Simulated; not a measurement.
Values are calculated unless marked as measured or tabulated.
Problem. The mean radii <r> (bohr) of the occupied orbitals of an atom or ion are listed with their occupations. Code: a radial shooting solver on a logarithmic mesh with Libxc functionals. Model: Dirac Kohn-Sham, PBE, spin-unpolarised, spherical densities, finite nucleus; Fermi nuclear charge, rms radius of each element as measured or else 0.836 A^(1/3) + 0.57 fm.

| orbital | occ. | <r> |
|---|---|---|
| 1s1/2 | 2 | 0.01035 |
| 2s1/2 | 2 | 0.04245 |
| 2p1/2 | 2 | 0.03319 |
| 2p3/2 | 4 | 0.04605 |
| 3s1/2 | 2 | 0.1121 |
| 3p1/2 | 2 | 0.1038 |
| 3p3/2 | 4 | 0.1267 |
| 3d3/2 | 4 | 0.1082 |
| 3d5/2 | 6 | 0.1145 |
| 4s1/2 | 2 | 0.2407 |
| 4p1/2 | 2 | 0.2364 |
| 4p3/2 | 4 | 0.2786 |
| 4d3/2 | 4 | 0.2703 |
| 4d5/2 | 6 | 0.2818 |
| 4f5/2 | 6 | 0.2615 |
| 4f7/2 | 8 | 0.2669 |
| 5s1/2 | 2 | 0.4794 |
| 5p1/2 | 2 | 0.4885 |
| 5p3/2 | 4 | 0.5731 |
| 5d3/2 | 4 | 0.6108 |
| 5d5/2 | 6 | 0.6371 |
| 6s1/2 | 2 | 1.003 |
| 6p1/2 | 2 | 1.082 |
| 5f5/2 | 6 | 0.7682 |
| 5f7/2 | 8 | 0.7879 |
| 6p3/2 | 4 | 1.333 |
| 7s1/2 | 1 | 2.741 |
| 6d3/2 | 3.2 | 1.925 |
| 6d5/2 | 4.8 | 2.130 |

Name the element and its charge. Open shells, if any, are shared by 2j + 1.

Solution. Z = 109, meitnerium, charge 0: Mt in [Rn] 5f14 6d8 7s1. The 1s radius gives Z: for a bare nucleus <r> = (2 gamma + 1)/(2Z) with gamma = sqrt(1 - (Z/c)^2), 0.01015 bohr for Z = 109, and screening makes it slightly larger (0.01035 here). The occupations add up to 109, and the charge is Z minus that.

The run behind this needed 0.21 s of wall time on one thread (processor not recorded).
